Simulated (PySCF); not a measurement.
Species: C5H11Al.
SMILES with atom numbers: `[CH3:1][Al:2]1[CH2:3][CH2:4][CH2:5][CH2:6]1`

Geometry (PBE0-D3(BJ)/def2-SVP, Å), atoms numbered from 1 in this order:
```xyz
17
C5H11Al angstrom
C      2.6890    0.0192    1.1242
Al     0.8793   -0.0068    0.3776
C      0.1474   -0.7834   -1.2807
C     -1.2262   -0.0892   -1.3426
C     -1.8242    0.0777    0.0647
C     -0.8223    0.7612    1.0149
H      2.6937    0.1727    2.2154
H      3.2481   -0.9049    0.9039
H      3.2689    0.8498    0.6829
H      0.7228   -0.6794   -2.2142
H      0.0112   -1.8733   -1.1315
H     -1.1056    0.9161   -1.7887
H     -1.9368   -0.6241   -1.9969
H     -2.7849    0.6190    0.0066
H     -2.0694   -0.9271    0.4572
H     -0.8183    1.8549    0.8374
H     -1.0848    0.6331    2.0771
```

NICS = −σ at a ghost point: NICS(0) at the centroid of the ring atoms, NICS(1) 1 Å to either side along the normal of their mean plane, zz for the tensor component along that normal. Level: GIAO PBE0/pcSseg-1 (PySCF, non-relativistic, gas phase) on the PBE0-D3(BJ)/def2-SVP geometry, one conformer.

Ring bond lengths (Å), with Mayer bond orders in brackets: Al2–C3 1.972 (0.86), C3–C4 1.540 (1.01), C4–C5 1.538 (1.02), C5–C6 1.541 (1.01), C6–Al2 1.973 (0.85).

Give the NICS values of each ring in ppm.

```
           ring                                              type  NICS(0)  NICS(1), two faces  NICS(1)zz, two faces  rms pucker (Å)  centre to ring atoms, mean (Å)
Al2–C3–C4–C5–C6  5-membered ring with Al; formal bonds all single     -3.0         -2.9 / -2.9           -1.6 / -1.7            0.19                            1.43
```

What can be read from them?

- Al2–C3–C4–C5–C6: mean NICS(1)zz -1.7 ppm, near zero. C3, C4, C5, C6 have four or more neighbours, and the NICS criterion for π rings isn't applied.

Give the inner angles of the rings and the Hirshfeld charges of the ring atoms.

- Al2–C3–C4–C5–C6: Al2 96.0° (+0.566 e), C3 100.8° (-0.228 e), C4 111.0° (-0.075 e), C5 111.1° (-0.075 e), C6 100.9° (-0.228 e); sum 519.8° against 540° for a flat convex ring.

What are the shieldings of the ring atoms and their hydrogens in the same run (means over atoms taken as equivalent)?

```tsv
atoms	environment	σ isotropic (ppm)
Al2	aluminium bonded to 3 C	229.4
C3 (×2)	ring CH2 carbon	173.5
C4 (×2)	ring CH2 carbon	154.2
H10 (×4)	methylene hydrogen	31.16
H12 (×4)	methylene hydrogen	29.69
```

How do the values depend on the level or the medium?

```tsv
level	NICS(0), Al2–C3–C4–C5–C6	mean NICS(1)zz, Al2–C3–C4–C5–C6
PBE0/pcSseg-1, gas	-3.0	-1.7
wB97X-D/pcSseg-1, gas	-3.0	-1.5
PBE0/pcSseg-1, IEF-PCM methanol	-3.1	-1.6
PBE0/pcSseg-1, IEF-PCM water	-3.1	-1.6
```

The geometry is the same throughout; the continuum's cavity takes Bondi-type radii × 1.2.

Wall time of the runs with 17 atoms in the input: PBE0/pcSseg-1 NMR shielding (3 runs), 59 to 63 s each; wB97X-D/pcSseg-1 NMR shielding, 66 s. They ran on one thread of Intel Xeon at 2.5 GHz. This isn't a like-for-like benchmark. The machines were shared, so the times are rough.
